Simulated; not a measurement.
Someone proposes this structure and relaxes it. Al3Si2, start arrangement: zigzag chain, atoms in the order Al-Si-Al-Si-Al.

```xyz
5

Al    -0.4802     0.0000    -4.1778
Si     0.7203     0.0000    -2.0889
Al    -0.4802     0.0000     0.0000
Si     0.7203     0.0000     2.0889
Al    -0.4802     0.0000     4.1778
```
Charge 0, spin multiplicity 2.

Method: B3LYP (VWN5)-D3(BJ)/def2-TZVP, unrestricted as run.

After 22 energy evaluations the energy has fallen by 34.6 kcal/mol and the atoms rearrange to a network that is planar, 7 bonds (2 Al with 3 neighbours, 1 Al with 4 neighbours, 2 Si with 2 neighbours). Against the start: Newly counted as bonds: Al1–Al3 (4.18 → 2.71 Å), Al1–Al5 (8.36 → 2.54 Å), Al3–Al5 (4.18 → 2.71 Å). The end point (C2v): not proven a minimum (small imaginary modes left: 38i cm⁻¹).

Final geometry:
```xyz
5

Al    -1.3052     0.0000    -1.2835
Si     0.8006     0.0000    -2.3660
Al     1.0750     0.0000     0.0097
Si     0.7577     0.0000     2.3801
Al    -1.3281     0.0000     1.2598
```

Another start of this set ends 21.3 kcal/mol lower at this level (planar, 6 bonds (1 Al with 1 neighbour, 2 Al with 2 neighbours, 1 Si with 3 neighbours, 1 Si with 4 neighbours); Cs). At the end point <S²> = 0.79. The multiplicity was held at 2; other spin states were not compared, and one may lie lower. Bonds are judged by distance (1.2 times the sum of covalent radii, 1.32 for bridging hydrogen, 1.5 where pieces are held stiffly; atoms across a flat four-ring of two O, N, S or halogen bridges, and doubly bridged s-block atoms, are not joined).

The first relaxation and Hessian took about 24 core-minutes (a rough figure).
